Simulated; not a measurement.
At, configuration [Hg] 6p5 (the NIST ground configuration).

Method: scalar-relativistic Kohn-Sham, r2SCAN, spin-polarised, spherical densities, finite nucleus; open shells are filled with parallel spins first (spin-orbit coupling, left out, can overturn this in heavy ions); meta-GGA in the generalised Kohn-Sham scheme; Fermi nuclear charge, rms radius 5.5391 fm; computed with a radial shooting solver on a logarithmic mesh with Libxc functionals.

Energy parts (Ry):
part                        energy
total                  -45725.3372
kinetic                 52205.4227
electron-nucleus      -114544.4589
Hartree                 17437.0777
exchange-correlation     -823.3788

Orbitals (lengths in bohr, moments of r in powers of bohr; r(max) is where P^2 peaks):
| orbital | occ. | eigenvalue (Ry) | r(max) |
|---|---|---|---|
| 1s up | 1 | -7053.810 | 0.009301 |
| 1s down | 1 | -7053.808 | 0.009301 |
| 2s up | 1 | -1281.188 | 0.05431 |
| 2s down | 1 | -1281.188 | 0.05431 |
| 2p up | 3 | -1089.781 | 0.04555 |
| 2p down | 3 | -1089.780 | 0.04555 |
| 3s up | 1 | -313.5393 | 0.1531 |
| 3s down | 1 | -313.5387 | 0.1532 |
| 3p up | 3 | -259.0136 | 0.1540 |
| 3p down | 3 | -259.0127 | 0.1540 |
| 3d up | 5 | -205.7458 | 0.1258 |
| 3d down | 5 | -205.7449 | 0.1258 |
| 4s up | 1 | -74.40797 | 0.3434 |
| 4s down | 1 | -74.40614 | 0.3434 |
| 4p up | 3 | -56.47857 | 0.3633 |
| 4p down | 3 | -56.47672 | 0.3633 |
| 4d up | 5 | -36.38779 | 0.3683 |
| 4d down | 5 | -36.38566 | 0.3683 |
| 4f up | 7 | -14.44951 | 0.3284 |
| 4f down | 7 | -14.44708 | 0.3284 |
| 5s up | 1 | -13.95200 | 0.7372 |
| 5s down | 1 | -13.94645 | 0.7373 |
| 5p up | 3 | -8.78923 | 0.8197 |
| 5p down | 3 | -8.78580 | 0.8198 |
| 5d up | 5 | -2.98754 | 0.9636 |
| 5d down | 5 | -2.98017 | 0.9635 |
| 6s up | 1 | -1.49144 | 1.726 |
| 6s down | 1 | -1.43765 | 1.718 |
| 6p up | 3 | -0.53557 | 2.172 |
| 6p down | 2 | -0.47857 | 2.170 |

The highest occupied level is 6p down at -6.511 eV. The spin density at the nucleus is -6.723 e/bohr^3 (1s -0.655, 2s 0.313, 3s 0.430, 4s 0.400, 5s 1.857, 6s -9.068). For comparison, the ionisation energy in NIST's Atomic Spectra Database is 9.318 eV (measured). In exact Kohn-Sham theory the highest level is minus the ionisation energy, but local and semilocal functionals leave it too shallow, through self-interaction and a potential that decays too fast; potentials with the right tail come closer. The density falls to 0.001 e/bohr^3 at r = 4.64 bohr.

Run time: the calculation behind this needed 0.32 s on one thread (processor not recorded).
